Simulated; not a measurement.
A set of 12 reactions (ligand exchange), with CCSD(T)/CBS values in kJ/mol:

```
                                                                                           reaction      ΔE
                                       `F[SiH]([SiH3])P` + `SC=[Se]` → `PSC=[Se]` + `F[SiH2][SiH3]`    18.6
                                                            `FBBr` + `C#C[SeH]` → `C#C[Se]BF` + HBr    13.1
                       `[OH][GeH]([F])[SiH2]Cl` + `N[SiH2]N` → `N[SiH2]N[SiH2]Cl` + `[OH][GeH2][F]`   -67.8
`[SiH3][SiH2][N]1[CH2][AlH]1` + `[NH2][AlH][OH]` → `[NH2][AlH][O][SiH2][SiH3]` + `[CH2]1[NH][AlH]1`   -35.9
                                                  `C=[CH][AlH][Cl]` + HCl → `[Cl][AlH][Cl]` + `C=C`  -152.7
                                         `B[SiH]([SiH3])Cl` + `C=CCN` → `C=CCN[SiH3]` + `B[SiH2]Cl`   -44.1
                                                `C[SiH](F)[SiH2]N` + H–F → `C[SiH](F)F` + `N[SiH3]`  -172.0
                                       `C=C[SiH2]I` + `N[SiH](Cl)Cl` → `C=C[SiH2]N[SiH](Cl)Cl` + HI    29.8
                 `[CH3][SnH2][SiH2]F` + `[BH2][GeH2][OH]` → `[BH2][GeH2][O][SiH2]F` + `[CH3][SnH3]`  -111.2
                                    `[SiH3]CC=[Se]` + `C[SiH](N)S` → `C[SiH](S)N[SiH3]` + `CC=[Se]`   -55.3
                                             `F[SiH]([SiH3])P` + `CNC` → `CN(C)P` + `F[SiH2][SiH3]`    40.7
                                       `[SiH3][N]([SiH3])[Ag]` + HCl → `[Cl][Ag]` + `[SiH3]N[SiH3]`  -114.3
```

Program: an electronic-structure code. Geometries: PBE0-D4/def2-TZVP. ΔE: electronic, gas phase. CBS: MP2 limit from def2 TZ/QZ plus the TZ coupled-cluster correction, frozen cores. This one scheme is used for every species. Functionals use def2-TZVPP. def2 core potentials past Kr. For Ag, Br, Ge, I, Se, Sn outer-core shells are correlated without core-valence functions, which leaves a few kJ/mol of doubt a bond. Scalar relativity is left out up to krypton. One conformer a species, not always the lowest.

(1) Give the mean, mean absolute and largest difference (level minus CCSD(T)/CBS, kJ/mol) for: ωB97X-V, ωB97M-V, B2PLYP, r2SCAN, PBE0, MP2/def2-TZVPP, SCS-MP2/def2-TZVPP, CCSD/def2-TZVPP, CCSD(T)/def2-TZVPP, HF/def2-QZVPP, MP2/def2-QZVPP, SCS-MP2/def2-QZVPP, HF/CBS(def2), CCSD/CBS(def2). (Estimate.)

The largest T1 diagnostic in the set is 0.019, for `[SiH3][N]([SiH3])[Ag]` (customary mark 0.02).

CCSD(T)/CBS is a level of theory with its own doubt, and the functionals carry their triple-zeta basis error, so these figures describe this set and don't rank the functionals.

Answers

(1) The program gave:
```tsv
level	mean	mean absolute	largest
ωB97X-V	-1.2	2.3	-8.7
ωB97M-V	-2.2	3.2	-7.8
B2PLYP	-2.2	3.1	-11.7
r2SCAN	2.2	3.8	7.7
PBE0	5.9	7.6	13.2
MP2/def2-TZVPP	-1.6	5.4	16.4
SCS-MP2/def2-TZVPP	-4.5	6.6	-12.9
CCSD/def2-TZVPP	-2.6	3.9	-9.5
CCSD(T)/def2-TZVPP	-0.6	3.5	11.1
HF/def2-QZVPP	-15.7	18.3	-46.2
MP2/def2-QZVPP	-1.6	4.6	9.9
SCS-MP2/def2-QZVPP	-4.5	5.6	-12.2
HF/CBS(def2)	-15.8	18.4	-46.3
CCSD/CBS(def2)	-2.0	2.5	-8.7
```

Wall-clock times of runs on species here (2 to 14 atoms): PBE0-D4/def2-TZVPP single point (45 runs), 0.15 to 6.5 s each on 2 to 4 threads, plus one NVIDIA H100 GPU for 2 of the runs; wB97X-V/def2-TZVPP single point (45 runs), 0.4 to 15 s each on 2 to 4 threads, plus one NVIDIA H100 GPU for 2 of the runs; CCSD(T)/def2-QZVPP single point (13 runs), 0.75 to 49 s each on 2 to 4 threads, plus one NVIDIA H100 GPU for 6 of the runs; MP2/def2-QZVPP single point (32 runs), 3.7 to 49 s each on 2 to 4 threads, plus one NVIDIA H100 GPU for 2 of the runs; PBE0-D4/def2-TZVP relaxation (45 runs), 0.65 s to 3 min each on 2 to 4 threads, plus one NVIDIA H100 GPU for 2 of the runs; PBE0-D4/def2-TZVP vibrational analysis (35 runs), 1.2 s to 5 min each on 2 to 4 threads. They ran on various AMD EPYC, Arm Neoverse and Intel Xeon processors (where recorded). Some hosts and some GPUs were shared, and the program was a development build.
